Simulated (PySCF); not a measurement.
TDDFT excited states: C3H9Ga

Compound: GaH2(iPr), C₃H₉Ga.
Geometry (PBE0-D3(BJ)/def2-SVP, Å), atoms numbered from 1 in this order:
```xyz
13
C3H9Ga angstrom
Ga     1.2969    1.3560   -0.0356
H      2.8704    1.4141    0.0627
H      0.4814    2.7079   -0.0997
C      0.2871   -0.3583   -0.0460
C     -0.6659   -0.4329   -1.2373
C     -0.4645   -0.5128    1.2771
H      1.0249   -1.1753   -0.1266
H     -0.1379   -0.3970   -2.2041
H     -1.3920    0.3977   -1.2289
H     -1.2504   -1.3707   -1.2219
H     -1.0426   -1.4546    1.2978
H      0.2100   -0.5325    2.1491
H     -1.1867    0.3063    1.4356
```

The calculation used TDDFT CAM-B3LYP/def2-SVPD, vertical, gas phase, core orbitals frozen in the response in PySCF. Relativistic effects, spin–orbit coupling among them, are left out although an element past zinc is present.

| state | E (eV) | ν̃ (cm⁻¹) | f | \|μ\| (D) | main configurations (H = HOMO, L = LUMO) |
| --- | --- | --- | --- | --- | --- |
| S1 | 4.44 | 35780 | 0.0002 | 0.12 | H→L (98%) |
| S2 | 5.28 | 42620 | 0.0000 | 0.03 | H-1→L (98%) |
| S3 | 6.76 | 54530 | 0.0007 | 0.17 | H→L+1 (82%), H→L+2 (14%) |
| S4 | 7.30 | 58900 | 0.0006 | 0.14 | H-2→L (97%) |
| S5 | 7.45 | 60050 | 0.253 | 2.99 | H→L+2 (50%), H→L+3 (37%) |
| S6 | 7.52 | 60660 | 0.0002 | 0.09 | H-3→L (97%) |
| S7 | 7.76 | 62590 | 0.053 | 1.34 | H→L+3 (57%), H→L+2 (26%), H→L+1 (9%) |
| S8 | 7.86 | 63400 | 0.103 | 1.86 | H→L+4 (57%), H-1→L+1 (23%), H→L+6 (8%) |
| S9 | 7.95 | 64110 | 0.156 | 2.27 | H-1→L+1 (64%), H→L+4 (20%), H-1→L+2 (9%) |
| S10 | 8.13 | 65550 | 0.025 | 0.90 | H-1→L+2 (75%), H-1→L+4 (8%) |
| S11 | 8.20 | 66120 | 0.0041 | 0.36 | H→L+5 (89%) |
| S12 | 8.29 | 66890 | 0.137 | 2.09 | H→L+6 (83%), H→L+4 (9%) |
| S13 | 8.50 | 68520 | 0.0021 | 0.25 | H→L+7 (88%) |
| S14 | 8.68 | 70010 | 0.058 | 1.33 | H→L+8 (42%), H-1→L+3 (31%) |
| S15 | 8.87 | 71520 | 0.023 | 0.82 | H-4→L (57%), H-2→L+1 (12%), H-6→L (10%) |

Triplets, Tamm–Dancoff:

```json
{"state": "T1", "E (eV)": "4.11", "λ (nm)": "302.0", "main configurations (H = HOMO, L = LUMO)": "H→L (97%)"}
{"state": "T2", "E (eV)": "4.80", "λ (nm)": "258.3", "main configurations (H = HOMO, L = LUMO)": "H-1→L (96%)"}
{"state": "T3", "E (eV)": "6.33", "λ (nm)": "195.8", "main configurations (H = HOMO, L = LUMO)": "H→L+2 (60%), H→L+1 (16%), H→L+3 (9%)"}
{"state": "T4", "E (eV)": "6.76", "λ (nm)": "183.5", "main configurations (H = HOMO, L = LUMO)": "H→L+1 (67%), H→L+3 (22%)"}
```

The lowest singlet lies at 4.44 eV (279 nm, ultraviolet) and is dark (f under 0.0005); its leading configuration is HOMO→LUMO (98%). The strongest level in the table is S5 at 7.45 eV (167 nm, f = 0.253). Löwdin shares by element: HOMO carbon 51%, gallium 22% (atoms not listed hold the other 26%); LUMO gallium 60%, hydrogen 19% or more, carbon 6% or more. The oscillator strengths of these states sum to 0.815; summed over the whole spectrum of an exact calculation they would give the number of electrons, 58 (Thomas–Reiche–Kuhn). Weighted by f, the mean energy of these states is 7.91 eV. Orbital energies (eV): HOMO-3 -11.11, HOMO-2 -10.95, HOMO-1 -9.61, HOMO -8.51, LUMO -0.56, LUMO+1 0.94, LUMO+2 1.58. The window holds the lowest 15 singlets.

Hardware: Arm Neoverse V1, one thread, no GPU, shared host with 32 logical CPUs at a one-minute load of 15. Cost: 35 s (grids of density and orbitals included), 0.81 GiB resident at most.

One conformer stands for the species.
